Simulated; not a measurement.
`C=[CH][GaH][F]` + `C[SeH]` → `C[Se][GaH][F]` + ethylene at 600 K and 1 bar (ligand exchange at a Ga–C bond).

Computed with an electronic-structure code on PBE0-D4/def2-TZVP structures; ΔE is electronic, products minus reactants. CCSD(T)/CBS is the MP2 limit (def2-TZVPP, def2-QZVPP) plus CCSD(T) − MP2 in def2-TZVPP, frozen cores. This one scheme is used for every species. For Ga, Se outer-core shells are correlated without core-valence functions, which leaves a few kJ/mol of doubt a bond. Scalar relativity is left out up to krypton. Each species was taken in one conformer, which may not be the lowest.

```json
{"species": "`C=[CH][GaH][F]`", "CCSD(T)/CBS energy (Eh)": "-2102.25716", "H − E (kJ/mol)": "182.6", "S (J/(mol·K))": "395.6"}
{"species": "`C[SeH]`", "CCSD(T)/CBS energy (Eh)": "-2441.15625", "H − E (kJ/mol)": "149.5", "S (J/(mol·K))": "312.9"}
{"species": "`C[Se][GaH][F]`", "CCSD(T)/CBS energy (Eh)": "-4464.97288", "H − E (kJ/mol)": "178.5", "S (J/(mol·K))": "436.3"}
{"species": "`C=C`", "CCSD(T)/CBS energy (Eh)": "-78.48111", "H − E (kJ/mol)": "161.6", "S (J/(mol·K))": "257.2"}
```

H − E and S are ideal-gas, rigid-rotor, harmonic terms from PBE0-D4/def2-TZVP, for one conformer and one mirror image of each species. 1 Eh = 2625.50 kJ/mol, R = 8.31446 J/(mol·K).

By hand: ΔE, ΔH, ΔS and ΔG.

ΔE = (-4464.97288) + (-78.48111) − (-2102.25716) − (-2441.15625) = -0.04058 Eh = -106.5 kJ/mol. Δ(H − E) = 178.5 + 161.6 − 182.6 − 149.5 = 8.0, so ΔH = -98.5 kJ/mol. ΔS = 436.3 + 257.2 − 395.6 − 312.9 = -15.0 J/(mol·K). ΔG = -98.5 − 600 × (-15.0)/1000 = -89.5 kJ/mol.

By hand: the equilibrium constant, and the temperature at which ΔG would vanish if ΔH and ΔS stayed fixed.

log₁₀ K = −ΔG/(RT ln 10) = 7.8. ΔG = 0 at ΔH/ΔS = 6567 K, far beyond where these terms or the molecules hold.

ΔH outweighs TΔS. A doubt of 5 kJ/mol in ΔE shifts log₁₀ K by 0.4 here. Other conformers and mirror images would add mixing entropy, several J/(mol·K) or more a flexible species. These are equilibria of isolated gas molecules and say nothing of rates. Largest T1 diagnostic: 0.014 (customary marks: 0.02 for closed shells, 0.045 for open ones).

Wall times of runs on species here (6 to 8 atoms): PBE0-D4/def2-TZVPP single point (4 runs), 0.5 to 3.6 s each on 2 to 4 threads; CCSD(T)/def2-QZVPP single point, 7 s on one NVIDIA H100 GPU, with 2 threads; MP2/def2-QZVPP single point (3 runs), 9.5 to 21 s each on 2 to 4 threads; PBE0-D4/def2-TZVP relaxation (4 runs), 2.9 s to 2 min each on 2 to 4 threads; CCSD(T)/def2-TZVPP single point (4 runs), 2.7 s to 2.9 min each on 2 to 4 threads; PBE0-D4/def2-TZVP vibrational analysis (4 runs), 12 s to 2.2 min each on 2 to 4 threads. The processor was AMD EPYC 7R13 (where recorded). Some hosts and some GPUs were shared, and the program was a development build.
